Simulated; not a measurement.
Start from `C[O][Al]([CH3])[F]` and change one atom or group to get `[CH3][Al]([F])[SH]`.

PBE0-D4/def2-TZVP geometries, multiplicity 1. Each molecule was computed in one conformer, which needn't be the lowest.

```csv
property,`C[O][Al]([CH3])[F]`
size of the dipole moment (B3LYP/def2-TZVPP) / D,1.00
HOMO energy (PBE/def2-TZVPP) / eV,-6.70
HOMO–LUMO gap (B3LYP/def2-TZVPP) / eV,7.53
zero-point energy (PBE0-D4/def2-TZVP) / kJ/mol,211.2
HOMO–LUMO gap (PBE/def2-TZVPP) / eV,5.71
"ideal-gas entropy at 298 K and 1 bar (rigid rotor, harmonic PBE0-D4/def2-TZVP) / J/(mol·K)",376
```

Problem. Give the same properties after the change, and the shifts. (Best estimate.)

Solution. The program gave:
```csv
property,`[CH3][Al]([F])[SH]`,shift
size of the dipole moment (B3LYP/def2-TZVPP) / D,2.53,1.53
HOMO energy (PBE/def2-TZVPP) / eV,-6.64,0.06
HOMO–LUMO gap (B3LYP/def2-TZVPP) / eV,6.96,-0.57
zero-point energy (PBE0-D4/def2-TZVP) / kJ/mol,125.5,-85.7
HOMO–LUMO gap (PBE/def2-TZVPP) / eV,5.47,-0.24
"ideal-gas entropy at 298 K and 1 bar (rigid rotor, harmonic PBE0-D4/def2-TZVP) / J/(mol·K)",348,-28
```

With PBE0 the HOMO rises by 0.38 eV and the LUMO falls by 0.23 eV, so the gap narrows by about 0.61 eV. PBE moves the HOMO by 0.06 eV and ωB97M-V by 0.62 eV. The zero-point energy changes by -85.7 kJ/mol with -9 modes. Dipoles are sizes alone; their direction can turn. Modes under 60 cm⁻¹, often nearly free rotors, make the harmonic entropy too high.

B3LYP here is the variant with VWN-RPA as its local correlation; programs differ in this.

Positive LUMOs are unbound, so they and the gaps depend on the basis.

Wall times of runs on species here (8 to 11 atoms): PBE0-D4/def2-TZVPP single point (2 runs), 1.9 to 2.3 s each; B97M-V/def2-TZVPP single point (2 runs), 5.5 to 6.5 s each; wB97M-V/def2-TZVPP single point (2 runs), 8 s each; PBE0-D4/def2-TZVP relaxation (2 runs), 46 to 74 s each; PBE0-D4/def2-TZVP vibrational analysis (2 runs), 75 s to 1.7 min each. They ran on 2 to 4 threads of Arm Neoverse V2 (where recorded). Some hosts were shared, so the times are rough. The program was a development build.
